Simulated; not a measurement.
Results of a calculation; reference values are marked as such.
Task: The mean radii <r> (bohr) of the occupied orbitals of an atom or ion are listed with their occupations. Level of theory: Dirac Kohn-Sham, PBE, spin-unpolarised, spherical densities, finite nucleus; Fermi nuclear charge, rms radius of each element as measured or else 0.836 A^(1/3) + 0.57 fm (a radial shooting solver on a logarithmic mesh with Libxc functionals).

| orbital | occ. | <r> |
|---|---|---|
| 1s1/2 | 2 | 0.01366 |
| 2s1/2 | 2 | 0.05656 |
| 2p1/2 | 2 | 0.04577 |
| 2p3/2 | 4 | 0.05599 |
| 3s1/2 | 2 | 0.1472 |
| 3p1/2 | 2 | 0.1382 |
| 3p3/2 | 4 | 0.1566 |
| 3d3/2 | 4 | 0.1351 |
| 3d5/2 | 6 | 0.1405 |
| 4s1/2 | 2 | 0.3201 |
| 4p1/2 | 2 | 0.3183 |
| 4p3/2 | 4 | 0.3548 |
| 4d3/2 | 4 | 0.3516 |
| 4d5/2 | 6 | 0.3626 |
| 4f5/2 | 6 | 0.3520 |
| 4f7/2 | 8 | 0.3574 |
| 5s1/2 | 2 | 0.6678 |
| 5p1/2 | 2 | 0.6945 |
| 5p3/2 | 4 | 0.7729 |
| 5d3/2 | 4 | 0.8650 |
| 5d5/2 | 6 | 0.8926 |
| 6s1/2 | 2 | 1.447 |
| 6p1/2 | 2 | 1.593 |
| 6p3/2 | 4 | 1.786 |
| 5f5/2 | 2 | 1.318 |

Name the element and its charge. Open shells, if any, fill j = l - 1/2 first.

Result: Z = 92, uranium, charge +4: U4+ in [Rn] 5f2. The 1s radius gives Z: for a bare nucleus <r> = (2 gamma + 1)/(2Z) with gamma = sqrt(1 - (Z/c)^2), 0.01349 bohr for Z = 92, and screening makes it slightly larger (0.01366 here). The occupations add up to 88, and the charge is Z minus that.

The calculation behind this took 0.18 s of wall time on one thread (processor not recorded).
